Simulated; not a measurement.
Gas-phase electronic energies from the program, PBE0-D4/def2-TZVP geometries. CCSD(T)/CBS adds triple-zeta CCSD(T) − MP2 to the extrapolated MP2 energy (def2 sets, frozen cores). This one scheme is used for every species. Functionals use def2-TZVPP. Each species was taken in one conformer, which may not be the lowest.

Reaction (cleavage of the B–B bond): `BB(C)BCl` + H–F → `BB(C)F` + `BCl`

`BB(C)BCl`:

Z-matrix (Å, degrees):
```
C
B 1 1.578
H 1 1.092 2 114.0
H 1 1.091 2 115.5 3 128.1
H 1 1.100 2 104.0 3 -114.8
B 2 1.665 1 118.7 3 35.7
B 2 1.635 1 123.6 3 -147.1
Cl 6 1.753 2 119.0 1 85.8
H 6 1.196 2 125.1 1 -93.8
H 7 1.200 2 122.2 1 -87.9
H 7 1.200 2 121.4 1 93.9
```

H–F:

```xyz
2

F     0.246    0.123    0.368
H    -0.246   -0.123   -0.368
```

`BB(C)F`:

```xyz
9

B     1.505   -0.472    0.377
B    -0.039   -0.505   -0.286
C    -1.081    0.652   -0.122
F    -0.435   -1.573   -0.992
H     2.439   -0.010   -0.215
H     1.726   -0.850    1.494
H    -0.693    1.557    0.350
H    -1.913    0.284    0.491
H    -1.508    0.917   -1.095
```

`BCl`:

Z-matrix (Å, degrees):
```
B
Cl 1 1.733
H 1 1.190 2 118.1
H 1 1.190 2 118.1 3 180.0
```

```tsv
level	ΔE (kJ/mol)
PBE-D4	-114.8
revPBE-D4	-111.5
BLYP-D4	-128.9
MP2/def2-SVP	-159.8
```

Q: What does CCSD(T)/CBS give? (An estimate is asked.)

A: The calculation gave: -129.9 kJ/mol. The listed levels differ from it by 15.1, 18.4, 1.0, -29.9 kJ/mol.

Largest T1 diagnostic among the species: 0.014.

The D4 term adds +9.1 kJ/mol with B3LYP and +5.3 kJ/mol with PBE0; it sums over pairs of atoms, weighted by their polarisabilities, and B3LYP, whose exchange is more repulsive, gets the larger term. Leaving LDA and LC-ωPBE aside and taking each functional with its dispersion term where it has one, the values, not all of them listed here, spread over 32.3 kJ/mol, from BHLYP-D4 to revPBE-D4. LDA lies +4.4 kJ/mol from PBE without D4. From BLYP to BHLYP (50 % exact exchange), in def2-TZVPP and without D4, ΔE moves by −11.7 kJ/mol.

B3LYP here is the variant with VWN-RPA as its local correlation; programs differ in this.

CCSD(T)/CBS has its own doubt, a few kJ/mol and more with outer-core shells, so smaller differences from it don't rank the levels.

Wall-clock times of runs on species here (2 to 11 atoms): BLYP-D4/def2-TZVPP single point (4 runs), 0.15 to 2.2 s each; PBE-D4/def2-TZVPP single point (4 runs), 0.2 to 2.6 s each; BHLYP-D4/def2-TZVPP single point (4 runs), 0.2 to 3.1 s each; CCSD(T)/def2-SVP single point (4 runs), 0.15 to 4.2 s each; PBE0-D4/def2-TZVP relaxation (4 runs), 0.76 to 43 s each; PBE0-D4/def2-TZVP vibrational analysis (4 runs), 1.2 s to 2.4 min each. They ran on 2 to 4 threads of AMD EPYC 7B13 (where recorded). Some hosts were shared, and the program was a development build.
